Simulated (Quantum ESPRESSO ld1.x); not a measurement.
Results of a calculation; reference values are marked as such.
Question: The aim is neutral neptunium in [Rn] 5f4 6d1 7s2. This ld1.x (Quantum ESPRESSO 7.5) run was made with `OMP_NUM_THREADS=1 ld1.x < ld1.in > ld1.out`. Can the result be used? Name any fault.

```
 &input
    iswitch=1,
    rel=2,
    dft='PBE',
    config='[Rn] 5f4 6d1 7s2',
    lsmall=.true.,
    atom='D2',
    prefix='ld1',
    max_out_wfc=37,
    file_charge='ld1.rho',
 /
```

Output (excerpt):

```
     Program LD1 v.7.5 starts

WARNING: Atom  D not found

 %%%%%%%%%%%%%%%%%%%%%%%%%%%%%%%%%%%%%%%%%%%%%%%%%%%%%%%%%%%%%%%%%%%%%%%%%%%%%%
     Error in routine dirsol (1):
     no classical turning point found
 %%%%%%%%%%%%%%%%%%%%%%%%%%%%%%%%%%%%%%%%%%%%%%%%%%%%%%%%%%%%%%%%%%%%%%%%%%%%%%

     stopping ...
```

Answer: No (crashed). The line at issue: atom='D2'. The program stops in dirsol with "no classical turning point found": the symbol names no element. The sound input gives -28879.51 hartree.

Time and hardware: of two timed runs behind this (1 unconverged or failed), the shorter lasted 0.53 s of wall time and the longer 0.95 s, on one thread of Intel Xeon at 2.6 GHz. The hosts were shared with other jobs, which can slow a run.
